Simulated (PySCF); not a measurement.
# Th(60+): ionisation energy

Th(60+) [Ar] 3d10 4s2 (1S) → Th(61+) [Ar] 3d10 4s1 (2S), as a difference of total energies. Computed with PySCF 2.14 in an uncontracted even-tempered set (17 s from 9.5 bohr⁻², ratio 2.5; 11 p from 12 bohr⁻², ratio 2.5; 7 d from 22 bohr⁻², ratio 2.5; 4 f from 54 bohr⁻², ratio 2.7; 4 g from 82 bohr⁻², ratio 2.7), with the non-relativistic Hamiltonian (point nucleus). Correlated levels: outer shells: [Ne] frozen; virtual orbitals above 40 to 60 times the deepest correlated orbital energy dropped. The calculations carry no spin-orbit coupling.

```
                method  ionisation energy (eV)
                   UHF                  3828.5
                   LDA                  3836.9
                   PBE                  3838.0
                  PBE0                  3835.9
                r2SCAN                  3830.6
                  BP86                  3836.7
                 B97-3                  3835.3
    MP2 (outer shells)                  3832.4
SCS-MP2 (outer shells)                  3832.7
```

Task: How much does correlation contribute at MP2 (outer shells)?

Result: 3832.4 − (3828.5) = 3.9 eV, measured against UHF.

The gap to the reference is mostly relativistic.

For comparison: 4230 ± 10 eV (theoretical estimate listed by NIST; NIST Atomic Spectra Database, ionization energies).
